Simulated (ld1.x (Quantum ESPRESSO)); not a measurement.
Building the TM potential for tantalum (Ta) (LDA (PZ), scalar-relativistic).

Input for ld1.x (Quantum ESPRESSO) 7.5:

```
&input
   title='Ta', zed=73., rel=1, dft='PZ', iswitch=3,
   config='[Xe] 4f14 5d3 6s2 6p0',
   nld=3, rlderiv=3.00, eminld=-7.0, emaxld=5.0, deld=0.02
 /
 &inputp
   pseudotype=2, tm=.true., lloc=0,
   nlcc=.true., rcore=0.80,
   file_pseudopw='Ta.UPF', file_wfcaegen='ae.wfc', file_wfcncgen='nc.wfc', file_beta='beta', file_chi='chi'
 /
3
5P  2  1   6.00   0.00  2.05  2.05  0.0
5D  3  2   3.00   0.00  2.75  2.75  0.0
5S  1  0   2.00   0.00  1.65  1.65  0.0
 &test
   configts(1)='5s2 5p6 5d3 6s2 6p0'
 /
```

Command:

```bash
ld1.x < Ta.in > Ta.out
```

Resulting log (shortened: banner, matrices, multipoles, cross overlaps and the repeated all-electron block are left out):

```
Program LD1 v.7.5
     --------------------------- All-electron run ----------------------------

     Ta
     scalar relativistic calculation

     atomic number is 73.00
     dft =PZ   lsd =0 sic =0 latt =0  beta=0.20 tr2=1.0E-14
     Exchange-correlation= PZ
                           (   1   1   0   0   0   0   0)
     mesh =1273 r(mesh) = 100.43799 a.u. xmin = -7.00 dx = 0.01250
     1 Ry =  13.60569312 eV, c = 137.03599908

     n l     nl                  e(Ry)          e(Ha)          e(eV)
     1 0     1S 1( 2.00)     -4947.5413     -2473.7707    -67314.7290
     2 0     2S 1( 2.00)      -850.1251      -425.0626    -11566.5414
     2 1     2P 1( 6.00)      -745.2664      -372.6332    -10139.8659
     3 0     3S 1( 2.00)      -194.7102       -97.3551     -2649.1678
     3 1     3P 1( 6.00)      -163.5280       -81.7640     -2224.9112
     4 0     4S 1( 2.00)       -39.6484       -19.8242      -539.4444
     4 1     4P 1( 6.00)       -29.4150       -14.7075      -400.2117
     3 2     3D 1(10.00)      -127.0844       -63.5422     -1729.0709
     5 0     5S 1( 2.00)        -5.3793        -2.6896       -73.1890
     5 1     5P 1( 6.00)        -2.9075        -1.4537       -39.5579
     4 2     4D 1(10.00)       -16.3170        -8.1585      -222.0035
     4 3     4F 1(14.00)        -1.8323        -0.9162       -24.9300
     5 2     5D 1( 3.00)        -0.2782        -0.1391        -3.7851
     6 0     6S 1( 2.00)        -0.4131        -0.2065        -5.6204
     6 1     6P 1( 0.00)        -0.1089        -0.0545        -1.4821

     final scf error:  9.2E-15 reached in  30 iterations

     Etot =  -31190.698092 Ry,  -15595.349046 Ha, -424371.066530 eV

     Ekin =   34267.250156 Ry,   17133.625078 Ha,  466229.689786 eV
     Encl =  -77054.293782 Ry,  -38527.146891 Ha,-1048377.075013 eV
     Eh   =   12208.123594 Ry,    6104.061797 Ha,  166099.983224 eV
     Exc  =    -611.778059 Ry,    -305.889029 Ha,   -8323.664526 eV

     normalization and overlap integrals

     s(1S/1S) =  1.000000  <r> =   0.0187  <r2> =    0.0005  r(max) =   0.0116
     s(2S/2S) =  1.000000  <r> =   0.0790  <r2> =    0.0074  r(max) =   0.0670
     s(2P/2P) =  1.000000  <r> =   0.0706  <r2> =    0.0061  r(max) =   0.0549
     s(3S/3S) =  1.000000  <r> =   0.2050  <r2> =    0.0480  r(max) =   0.1891
     s(3P/3P) =  1.000000  <r> =   0.2050  <r2> =    0.0487  r(max) =   0.1868
     s(4S/4S) =  1.000000  <r> =   0.4590  <r2> =    0.2379  r(max) =   0.4315
     s(4P/4P) =  1.000000  <r> =   0.4880  <r2> =    0.2710  r(max) =   0.4480
     s(3D/3D) =  1.000000  <r> =   0.1857  <r2> =    0.0404  r(max) =   0.1510
     s(5S/5S) =  1.000000  <r> =   1.0994  <r2> =    1.3600  r(max) =   0.9847
     s(5P/5P) =  1.000000  <r> =   1.2943  <r2> =    1.9046  r(max) =   1.1298
     s(4D/4D) =  1.000000  <r> =   0.5233  <r2> =    0.3177  r(max) =   0.4593
     s(4F/4F) =  1.000000  <r> =   0.6394  <r2> =    0.5210  r(max) =   0.4424
     s(5D/5D) =  1.000000  <r> =   2.2477  <r2> =    6.2458  r(max) =   1.5833
     s(6S/6S) =  1.000000  <r> =   3.2782  <r2> =   12.2671  r(max) =   2.7443
     s(6P/6P) =  1.000000  <r> =   4.8420  <r2> =   27.3461  r(max) =   3.8944

     ------------------------ End of All-electron run ------------------------

     --------------------- Generating NC pseudopotential ---------------------

      Generating local pot.: lloc=0, matching radius rcloc =   1.6500

      Computing core charge for nlcc:

       r > 0.81 : true rho core
       r < 0.81 : rho core = a sin(br)/r    a=  49.10  b=   3.25

      Integrated core pseudo-charge :  19.36

      Wfc   5P  rcut= 2.033  Using Troullier-Martins method

      Wfc   5D  rcut= 2.744  Using Troullier-Martins method

     ------------------- End of pseudopotential generation -------------------

     Computing logarithmic derivative in   3.01413

       Warning: n=2, l=1 expected 0 nodes, found 1
       Setting wfc to zero for this iteration
       (This warning will only be printed once per wavefunction)

     Computing logarithmic derivative in   3.01413
     Computing the partial wave expansion
       no projector for channel:   0
     R is outside the sphere for l=    1 j= 0.00
     R is outside the sphere for l=    2 j= 0.00

     ---------------------- Testing the pseudopotential ----------------------

     Ta
     scalar relativistic calculation

     atomic number is 73.00   valence charge is 13.00
     dft =PZ   lsd =0 sic =0 latt =0  beta=0.20 tr2=1.0E-14
     mesh =1273 r(mesh) = 100.43799 xmin = -7.00 dx = 0.01250

     n l     nl             e AE (Ry)        e PS (Ry)    De AE-PS (Ry)
     1 0     5S   1( 2.00)       -5.37930       -5.37929       -0.00000
     2 1     5P   1( 6.00)       -2.90745       -2.90746        0.00000
     3 2     5D   1( 3.00)       -0.27820       -0.27820        0.00000
     2 0     6S   1( 2.00)       -0.41309       -0.49945        0.08636  !
     3 1     6P   1( 0.00)       -0.10893       -0.11157        0.00264

     eps = 2.1E-15  iter = 29

     Etot =  -31190.698092 Ry,  -15595.349046 Ha, -424371.066530 eV
     Etotps =  -165.368290 Ry,     -82.684145 Ha,   -2249.950208 eV

     Ekin =      34.387329 Ry,      17.193665 Ha,     467.863449 eV
     Encl =    -229.213165 Ry,    -114.606583 Ha,   -3118.603983 eV
     Ehrt =      92.508671 Ry,      46.254336 Ha,    1258.644592 eV
     Ecxc =     -64.721276 Ry,     -32.360638 Ha,    -880.577816 eV
     (Ecc =     -45.039664 Ry,     -22.519832 Ha,    -612.795848 eV)
     Epseu=       1.670150 Ry,       0.835075 Ha,      22.723551 eV

     ---------------------- End of pseudopotential test ----------------------
```

The potential misses its own reference levels by up to 1.2 eV, so it is not fit for use. ld1.x takes every shell without a wave as core, so the model core holds the 6s electrons as well and exchange and correlation see them twice. This cancels in the reference configuration, but the file is broken for other ones, and its errors say nothing about a proper core correction.

Generation and configuration tests took about 2.2 s on one core of a shared server CPU.

Transferability test of the new file with ld1.x, input:

```
&input
   title='Ta', zed=73., rel=1, dft='PZ', iswitch=2,
   config='[Xe] 4f14 5d3 6s2 6p0'
 /
 &test
   file_pseudo='Ta.UPF', nconf=10,
   configts(1)='5s2 5p6 5d3 6s2 6p0',
   configts(2)='5s2 5p6 5d3 6s1 6p0',
   configts(3)='5s2 5p6 5d3 6s0 6p0',
   configts(4)='5s2 5p6 5d2 6s0 6p0',
   configts(5)='5s2 5p6 5d2 6s2 6p1',
   configts(6)='5s2 5p6 5d3 6s1 6p1',
   configts(7)='5s2 5p6 5d4 6s0 6p0',
   configts(8)='5s1 5p6 5d3 6s2 6p0',
   configts(9)='5s2 5p6 5d3 6s2 6p0', lsdts(9)=1,
   configts(10)='5s2 5p6 5d3 6s1 6p0', lsdts(10)=1
 /
```

```bash
ld1.x < Ta.test.in > Ta.test.out
```

Pseudopotential blocks of its output, shortened (energy terms left out; the distinct warnings before each block abridged to one line each):

```
     Warning: n=2, l=1 expected 0 nodes, found 1
     ---------------------- Testing the pseudopotential ----------------------

     n l     nl             e AE (Ry)        e PS (Ry)    De AE-PS (Ry)
     1 0     5S   1( 2.00)       -5.37930       -5.37929       -0.00000
     2 1     5P   1( 6.00)       -2.90745       -2.90746        0.00000
     3 2     5D   1( 3.00)       -0.27820       -0.27820        0.00000
     2 0     6S   1( 2.00)       -0.41309       -0.49945        0.08636  !
     3 1     6P   1( 0.00)       -0.10893       -0.11157        0.00264

     eps = 6.3E-15  iter = 30

     Etot =  -31190.698092 Ry,  -15595.349046 Ha, -424371.066530 eV
     Etotps =  -165.368293 Ry,     -82.684147 Ha,   -2249.950253 eV

     ---------------------- End of pseudopotential test ----------------------

          ---------------------- Testing the pseudopotential ----------------------

     n l     nl             e AE (Ry)        e PS (Ry)    De AE-PS (Ry)
     1 0     5S   1( 2.00)       -5.91534       -5.98672        0.07138  !
     2 1     5P   1( 6.00)       -3.44395       -3.50741        0.06346  !
     3 2     5D   1( 3.00)       -0.79084       -0.83887        0.04804  !
     2 0     6S   1( 1.00)       -0.87565       -1.02325        0.14760  !
     3 1     6P   1( 0.00)       -0.49896       -0.53927        0.04031  !

     eps = 5.4E-15  iter = 16

     Etot =  -31190.058534 Ry,  -15595.029267 Ha, -424362.364899 eV
     Etotps =  -164.612965 Ry,     -82.306483 Ha,   -2239.673493 eV
     dEtot_ae =       0.639558 Ry
     dEtot_ps =       0.755328 Ry,   Delta E=      -0.115770 Ry

     ---------------------- End of pseudopotential test ----------------------

          ---------------------- Testing the pseudopotential ----------------------

     n l     nl             e AE (Ry)        e PS (Ry)    De AE-PS (Ry)
     1 0     5S   1( 2.00)       -6.53253       -6.69530        0.16277  !
     2 1     5P   1( 6.00)       -4.05937       -4.20237        0.14300  !
     3 2     5D   1( 3.00)       -1.36942       -1.47870        0.10928  !
     2 0     6S   1( 0.00)       -1.37982       -1.61204        0.23222  !
     3 1     6P   1( 0.00)       -0.93318       -1.03424        0.10106  !

     eps = 7.0E-15  iter = 17

     Etot =  -31188.933361 Ry,  -15594.466681 Ha, -424347.056147 eV
     Etotps =  -163.300276 Ry,     -81.650138 Ha,   -2221.813447 eV
     dEtot_ae =       1.764731 Ry
     dEtot_ps =       2.068017 Ry,   Delta E=      -0.303287 Ry

     ---------------------- End of pseudopotential test ----------------------

          Warning: n=2, l=0 expected 1 nodes, found 2
     ---------------------- Testing the pseudopotential ----------------------

     n l     nl             e AE (Ry)        e PS (Ry)    De AE-PS (Ry)
     1 0     5S   1( 2.00)       -7.44955       -7.63358        0.18402  !
     2 1     5P   1( 6.00)       -4.95601       -5.12004        0.16403  !
     3 2     5D   1( 2.00)       -2.16480       -2.29611        0.13131  !
     2 0     6S   1( 0.00)       -2.01785       -2.32581        0.30796  !
     3 1     6P   1( 0.00)       -1.48196       -1.62507        0.14311  !

     eps = 5.4E-15  iter = 17

     Etot =  -31187.174739 Ry,  -15593.587370 Ha, -424323.128874 eV
     Etotps =  -161.420539 Ry,     -80.710270 Ha,   -2196.238318 eV
     dEtot_ae =       3.523353 Ry
     dEtot_ps =       3.947754 Ry,   Delta E=      -0.424402 Ry

     ---------------------- End of pseudopotential test ----------------------

          ---------------------- Testing the pseudopotential ----------------------

     n l     nl             e AE (Ry)        e PS (Ry)    De AE-PS (Ry)
     1 0     5S   1( 2.00)       -5.65106       -5.63626       -0.01480  !
     2 1     5P   1( 6.00)       -3.16721       -3.15682       -0.01039  !
     3 2     5D   1( 2.00)       -0.46942       -0.46483       -0.00458
     2 0     6S   1( 2.00)       -0.52886       -0.63105        0.10219  !
     3 1     6P   1( 1.00)       -0.18018       -0.18076        0.00058

     eps = 6.6E-15  iter = 32

     Etot =  -31190.470991 Ry,  -15595.235495 Ha, -424367.976659 eV
     Etotps =  -165.144976 Ry,     -82.572488 Ha,   -2246.911860 eV
     dEtot_ae =       0.227101 Ry
     dEtot_ps =       0.223318 Ry,   Delta E=       0.003783 Ry

     ---------------------- End of pseudopotential test ----------------------

          ---------------------- Testing the pseudopotential ----------------------

     n l     nl             e AE (Ry)        e PS (Ry)    De AE-PS (Ry)
     1 0     5S   1( 2.00)       -5.49199       -5.53596        0.04397  !
     2 1     5P   1( 6.00)       -3.01978       -3.05656        0.03678  !
     3 2     5D   1( 3.00)       -0.37498       -0.39732        0.02235  !
     2 0     6S   1( 1.00)       -0.48611       -0.59703        0.11092  !
     3 1     6P   1( 1.00)       -0.16312       -0.17067        0.00756  !

     eps = 2.8E-15  iter = 16

     Etot =  -31190.385040 Ry,  -15595.192520 Ha, -424366.807240 eV
     Etotps =  -164.961546 Ry,     -82.480773 Ha,   -2244.416177 eV
     dEtot_ae =       0.313052 Ry
     dEtot_ps =       0.406747 Ry,   Delta E=      -0.093695 Ry

     ---------------------- End of pseudopotential test ----------------------

          ---------------------- Testing the pseudopotential ----------------------

     n l     nl             e AE (Ry)        e PS (Ry)    De AE-PS (Ry)
     1 0     5S   1( 2.00)       -5.75251       -5.88377        0.13127  !
     2 1     5P   1( 6.00)       -3.29142       -3.40392        0.11250  !
     3 2     5D   1( 4.00)       -0.68748       -0.76614        0.07865  !
     2 0     6S   1( 0.00)       -0.81685       -0.98137        0.16452  !
     3 1     6P   1( 0.00)       -0.46114       -0.51903        0.05789  !

     eps = 7.5E-15  iter = 16

     Etot =  -31189.950890 Ry,  -15594.975445 Ha, -424360.900324 eV
     Etotps =  -164.412733 Ry,     -82.206366 Ha,   -2236.949184 eV
     dEtot_ae =       0.747202 Ry
     dEtot_ps =       0.955561 Ry,   Delta E=      -0.208359 Ry

     ---------------------- End of pseudopotential test ----------------------

          ---------------------- Testing the pseudopotential ----------------------

     n l     nl             e AE (Ry)        e PS (Ry)    De AE-PS (Ry)
     1 0     5S   1( 1.00)       -6.33897       -6.37851        0.03953  !
     2 1     5P   1( 6.00)       -3.81322       -3.83725        0.02404  !
     3 2     5D   1( 3.00)       -1.00830       -1.00911        0.00081
     2 0     6S   1( 2.00)       -0.96967       -1.12722        0.15755  !
     3 1     6P   1( 0.00)       -0.55184       -0.57502        0.02318  !

     eps = 2.3E-15  iter = 17

     Etot =  -31184.858698 Ry,  -15592.429349 Ha, -424291.617527 eV
     Etotps =  -159.504212 Ry,     -79.752106 Ha,   -2170.165357 eV
     dEtot_ae =       5.839394 Ry
     dEtot_ps =       5.864082 Ry,   Delta E=      -0.024688 Ry

     ---------------------- End of pseudopotential test ----------------------

          ---------------------- Testing the pseudopotential ----------------------

     n l     nl             e AE (Ry)        e PS (Ry)    De AE-PS (Ry)
     1 0     5S   1( 1.00)       -5.39638       -5.39374       -0.00264
     2 1     5P   1( 3.00)       -2.93522       -2.93182       -0.00340
     3 2     5D   1( 3.00)       -0.31609       -0.31194       -0.00414
     2 0     6S   1( 1.00)       -0.44040       -0.52321        0.08280  !
     3 1     6P   1( 0.00)       -0.12116       -0.12105       -0.00011
     1 0     5S   2( 1.00)       -5.32857       -5.32871        0.00013
     2 1     5P   2( 3.00)       -2.84579       -2.84677        0.00097
     3 2     5D   2( 0.00)       -0.21275       -0.21708        0.00433
     2 0     6S   2( 1.00)       -0.36869       -0.45689        0.08820  !
     3 1     6P   2( 0.00)       -0.08994       -0.09510        0.00516  !

     eps = 5.0E-15  iter = 28

     Etot =  -31190.775041 Ry,  -15595.387521 Ha, -424372.113479 eV
     Etotps =  -165.439436 Ry,     -82.719718 Ha,   -2250.918203 eV
     dEtot_ae =      -0.076949 Ry
     dEtot_ps =      -0.071143 Ry,   Delta E=      -0.005806 Ry

     ---------------------- End of pseudopotential test ----------------------

          ---------------------- Testing the pseudopotential ----------------------

     n l     nl             e AE (Ry)        e PS (Ry)    De AE-PS (Ry)
     1 0     5S   1( 1.00)       -5.93637       -6.00506        0.06869  !
     2 1     5P   1( 3.00)       -3.47721       -3.53784        0.06063  !
     3 2     5D   1( 3.00)       -0.84307       -0.88665        0.04358  !
     2 0     6S   1( 1.00)       -0.92413       -1.06310        0.13897  !
     3 1     6P   1( 0.00)       -0.53063       -0.56241        0.03179  !
     1 0     5S   2( 1.00)       -5.85942       -5.92771        0.06829  !
     2 1     5P   2( 3.00)       -3.37292       -3.43543        0.06251  !
     3 2     5D   2( 0.00)       -0.68539       -0.75147        0.06607  !
     2 0     6S   2( 0.00)       -0.76231       -0.95034        0.18803  !
     3 1     6P   2( 0.00)       -0.41420       -0.49877        0.08457  !

     eps = 2.5E-15  iter = 18

     Etot =  -31190.203748 Ry,  -15595.101874 Ha, -424364.340641 eV
     Etotps =  -164.740494 Ry,     -82.370247 Ha,   -2241.408609 eV
     dEtot_ae =       0.494344 Ry
     dEtot_ps =       0.627799 Ry,   Delta E=      -0.133456 Ry

     ---------------------- End of pseudopotential test ----------------------
```
